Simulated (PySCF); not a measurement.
Match the calculated data to a structure.

All candidates are C7H8FN.

- Polarisability: 91.0 au [CAM-B3LYP/def2-SVPD]
- Rotational structure: rotational constants A, B, C: 3.047, 1.285, 0.910 GHz [PBE0-D3(BJ)/def2-SVP]
- Dipole: 3.15 D [CAM-B3LYP/def2-SVPD]
- UV, first state: lowest singlet excitation: 4.75 eV (261 nm, f = 0.065) [TDDFT CAM-B3LYP/def2-SVPD]

Electronic properties: PySCF, gas phase, density fitting. Levels stand in brackets. Geometry: PBE0-D3(BJ)/def2-SVP; no solvent, vibrations or thermal averaging.

Question: Which candidate is it?
A. `NCc1ccccc1F`
B. `Cc1cc(F)ccc1N`
C. `NCc1cccc(F)c1`
D. `NCc1ccc(F)cc1`

Answer: B. It is `Cc1cc(F)ccc1N`. Numbering: `[CH3:1][c:2]1[cH:3][c:4]([F:5])[cH:6][cH:7][c:8]1[NH2:9]`. Its formula, C7H8FN, gives 4 degrees of unsaturation: 1 ring and 3 π bonds in the structure found (Kekulé form). By its constants the optimised geometry is an asymmetric top.

The others, at the same levels:
- `NCc1cccc(F)c1` fails: its computed lowest singlet excitation is 5.34 eV (232 nm, f = 0.015) (against 4.75 eV), static isotropic polarisability is 89.4 au (against 91.0 au) and dipole moment is 1.43 D (against 3.15 D).
- `NCc1ccc(F)cc1` fails: its computed lowest singlet excitation is 5.27 eV (235 nm, f = 0.017) (against 4.75 eV), static isotropic polarisability is 89.4 au (against 91.0 au) and rotational constant A is 4.504 GHz (against 3.047 GHz).
- `NCc1ccccc1F` fails: its computed lowest singlet excitation is 5.40 eV (230 nm, f = 0.011) (against 4.75 eV), static isotropic polarisability is 88.7 au (against 91.0 au) and rotational constant A is 2.477 GHz (against 3.047 GHz).

Each candidate is one conformer, not necessarily the lowest. The conformers computed, where there is a choice (atom-mapped SMILES and torsion angles):
- `[CH3:1][c:2]1[cH:3][c:4]([F:5])[cH:6][cH:7][c:8]1[NH2:9]`: H–N9–C8–C7 153°, H–N9–C8–C7 19°
- `[NH2:1][CH2:2][c:3]1[cH:4][cH:5][cH:6][c:7]([F:8])[cH:9]1`: N1–C2–C3–C4 -89°, H–N1–C2–C3 -58°, H–N1–C2–C3 58°
- `[NH2:1][CH2:2][c:3]1[cH:4][cH:5][c:6]([F:7])[cH:8][cH:9]1`: N1–C2–C3–C4 89°, H–N1–C2–C3 58°, H–N1–C2–C3 -58°
- `[NH2:1][CH2:2][c:3]1[cH:4][cH:5][cH:6][cH:7][c:8]1[F:9]`: N1–C2–C3–C4 -1°, H–N1–C2–C3 -59°, H–N1–C2–C3 60°

Wall times with 17 atoms in the input: PBE0-D3(BJ)/def2-SVP geometry optimisation (3 runs), 84 s to 1.8 min each; TDDFT CAM-B3LYP/def2-SVPD (4 runs), 1.8 to 7.7 min each. They ran on one thread (processor not recorded). This isn't a like-for-like benchmark.
